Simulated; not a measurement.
Reactions of CH3BClFO, SMILES `OB(Cl)CF`.

Calculated with an electronic-structure code (gas phase, PBE0-D4/def2-TZVP geometries, no zero-point term in ΔE). CCSD(T)/CBS adds triple-zeta CCSD(T) − MP2 to the extrapolated MP2 energy (def2 sets, frozen cores). This one scheme is used for every species, atoms too. Functionals use def2-TZVPP. No spin–orbit coupling; open shells (•) take unrestricted orbitals. Spin–orbit coupling would lower the free atoms: a little for B, C, Cl, F, O. For Ga outer-core shells are correlated without core-valence functions, so the limit isn't a true one: a few kJ/mol of doubt a bond, and 10 to 20 or more in all where bonds break to atoms. Scalar relativity is left out up to krypton. One conformer a species, not always the lowest.

```tsv
reaction	CCSD(T)/CBS(def2) (kJ/mol)
`OB(Cl)CF` + `BS` → `BSB(O)Cl` + `CF`	-53
`OB(Cl)CF` + `[GaH3]` → `FC[B](Cl)[GaH2]` + H₂O	?
`OB(Cl)CF` + `O[SiH3]` → `FCB(Cl)O[SiH3]` + H₂O	-18
`OB(Cl)CF` → `COB(F)Cl`	?
`OB(Cl)CF` + `NC=O` → `O=CNCF` + `OBCl`	?
`OB(Cl)CF` + NH₃ → `NB(O)CF` + HCl	-32
`OB(Cl)CF` + SiH₄ → `OB([SiH3])CF` + HCl	101
`OB(Cl)CF` + H–F → `OB(F)CF` + HCl	-72
`OB(Cl)CF` → `O[B]Cl`• + `[CH2]F`•	429
`OB(Cl)CF` → B• + C• + Cl• + F• + 3 H• + O•	3161
```

**Question.** Fill in the missing values. (Estimate.)

**Answer.** The program gave: `OB(Cl)CF` + `[GaH3]` → `FC[B](Cl)[GaH2]` + H₂O: +121.4 kJ/mol; `OB(Cl)CF` → `COB(F)Cl`: -150.5 kJ/mol; `OB(Cl)CF` + `NC=O` → `O=CNCF` + `OBCl`: +15.0 kJ/mol.

Largest T1 diagnostic: 0.016, for `NC=O`.

Wall times of runs on species here (2 to 11 atoms): PBE0-D4/def2-TZVPP single point (22 runs), 0.15 to 6.5 s each; CCSD(T)/def2-TZVPP single point (22 runs), 0.25 s to 3.9 min each; PBE0-D4/def2-TZVP relaxation (22 runs), 0.65 to 96 s each; PBE0-D4/def2-TZVP vibrational analysis (19 runs), 0.8 s to 5.1 min each. They ran on 2 to 4 threads of various AMD EPYC, Arm Neoverse and Intel Xeon processors (where recorded). Some hosts were shared, so the times are rough. The program was a development build.
